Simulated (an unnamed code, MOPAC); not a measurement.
Si8Sn6H20 nanodot, form with Sn on one chosen set of sites, neutral singlet in the gas phase. In the def2 sets core potentials replace the inner electrons of Sn.

Cartesian coordinates (Å):
```xyz
34

Sn    -2.1622     0.7094     0.7184
Si    -0.7714    -0.7757     2.3239
Si    -0.6023     2.1568    -0.7716
Sn     0.6364    -2.3416     0.8097
Si     0.7633     0.8130    -2.1385
Sn     2.3275    -0.7045    -0.7293
Si    -3.6064    -0.8505    -0.7701
Si    -2.2349    -2.1956    -2.1285
Si    -0.9279    -3.6411    -0.8068
Sn    -0.7627    -0.6665    -3.6229
Sn     0.7369     0.6944     3.8376
Si     0.6823     3.6263     0.5452
Sn     2.2684     2.3336     2.1429
Si     3.8283     0.8037     0.7502
H     -3.1886     1.7792     1.6260
H     -1.7217    -1.6022     3.1628
H     -1.4994     2.9734    -1.6767
H      1.5616    -3.4625     1.7637
H      1.5977     1.7167    -3.0198
H      3.2753    -1.6811    -1.8119
H     -4.5089    -0.0138    -1.6434
H     -4.4774    -1.7102     0.1137
H     -3.1086    -3.0386    -3.0318
H     -0.0764    -4.5054    -1.7051
H     -1.8333    -4.5522    -0.0128
H      0.1956    -1.6403    -4.6910
H     -1.8025     0.3281    -4.5922
H     -0.2446     1.6599     4.8949
H      1.7675    -0.2945     4.8248
H     -0.2377     4.4922     1.3719
H      1.4945     4.5348    -0.3466
H      3.1997     3.4696     3.0727
H      4.6855    -0.0391     1.6626
H      4.7467     1.6244    -0.1223
```
Charge 0, multiplicity 1.

All levels are single points at this geometry (PBE-D3(BJ)/def2-SVP); Pople sets use spherical d functions. Orbital energies aren't observables, and empty levels follow the basis.

```tsv
level	HOMO (eV)	LUMO (eV)	gap (eV)	dipole (D)	vertical IE, Delta-SCF (eV)
PBE-D3(BJ)/def2-SVP in the unnamed code	-6.08	-1.94	4.14	0.19	7.62
PBE0-D3(BJ)/def2-SVP in the unnamed code	-7.01	-1.25	5.75	0.22	8.08
AM1 in MOPAC	-9.86	-3.24	6.62	2.39	–
PM3 in MOPAC	-8.66	-1.90	6.75	1.62	–
PM6 in MOPAC	-8.50	-1.54	6.96	1.58	–
PM7 in MOPAC	-8.97	-0.75	8.23	3.62	–
```

The unnamed code is a first-principles code.
